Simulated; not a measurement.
All-electron atom: Bh in [Rn] 5f14 6d4 7s2 7p1 (not the ground configuration). Calculated with a radial shooting solver on a logarithmic mesh with Libxc functionals: scalar-relativistic Kohn-Sham, PBE, spin-polarised, spherical densities, point nucleus; open shells are filled with parallel spins first (spin-orbit coupling, left out, can overturn this in heavy ions).

Unscreened Slater integrals over Kohn-Sham orbitals (hartree). They are taken over the spin-up orbitals.

\begin{tabular}{lr}
integral & value \\ \hline
F0(7p,7p) & 0.20948 \\
F2(7p,7p) & 0.11085 \\
F0(7p,6d) & 0.25895 \\
F2(7p,6d) & 0.088914 \\
G1(7p,6d) & 0.052546 \\
G3(7p,6d) & 0.038390 \\
F0(7p,7s) & 0.24769 \\
G1(7p,7s) & 0.11723 \\
F0(7p,5f) & 0.27712 \\
F2(7p,5f) & 0.032563 \\
G2(7p,5f) & 0.0074073 \\
G4(7p,5f) & 0.0066197 \\
F0(6d,6d) & 0.43661 \\
F2(6d,6d) & 0.22807 \\
F4(6d,6d) & 0.15070 \\
F0(6d,7s) & 0.36752 \\
G2(6d,7s) & 0.13962 \\
F0(6d,5f) & 0.55454 \\
F2(6d,5f) & 0.15718 \\
F4(6d,5f) & 0.077311 \\
G1(6d,5f) & 0.060887 \\
G3(6d,5f) & 0.051236 \\
G5(6d,5f) & 0.040289 \\
F0(7s,7s) & 0.33082 \\
F0(7s,5f) & 0.42289 \\
G3(7s,5f) & 0.018820 \\
F0(5f,5f) & 1.0877 \\
F2(5f,5f) & 0.54887 \\
F4(5f,5f) & 0.36311 \\
F6(5f,5f) & 0.26863 \\
\end{tabular}

Derived for the open shells (J is the average intra-shell exchange parameter used in DFT+U). 6d: Racah B = F2/49 - 5 F4/441 = 0.002946 hartree, C = 35 F4/441 = 0.01196 hartree, C/B = 4.06, F4/F2 = 0.661, J = (F2 + F4)/14 = 0.02706 hartree. 7p: J = F2/5 = 0.02217 hartree.

The run behind this took 0.47 s of wall time on one thread (processor not recorded).
